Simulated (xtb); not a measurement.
The aim was a calculation of ClLi, singlet, at a GFN2-xTB geometry (such geometries of metal compounds can be far from the true shape) with xtb 6.7.1 with GFN2-xTB with ALPB(water).

The xtb input:
```
$ xtb mol.xyz --gfn 2 --chrg 0 --uhf 0 --alpb water --json

# file mol.xyz
2

Li   -0.00000000   -0.00000000   -1.66311369
Cl    0.00000000    0.00000000
```

Output, abridged:

```
########################################################################
[ERROR] Program stopped due to fatal error
-2- reading geometry input 'mol.xyz' failed
-1- Error: Could not parse coordinates from xyz file
 --> mol.xyz:4:31
  |
4 | Cl    0.00000000    0.00000000
  |                               ^ expected real value
  |
########################################################################
```

Task: Why isn't this the intended calculation, and what should change?

Result: The z coordinate of atom 2 was lost. The program stops before any SCF cycle: `-1- Error: Could not parse coordinates from xyz file`. Mend: give three coordinates.
```diff
-Cl    0.00000000    0.00000000
+Cl     0.00000000     0.00000000     0.29349065
```
The mended run converges to -4.90840 Eh.
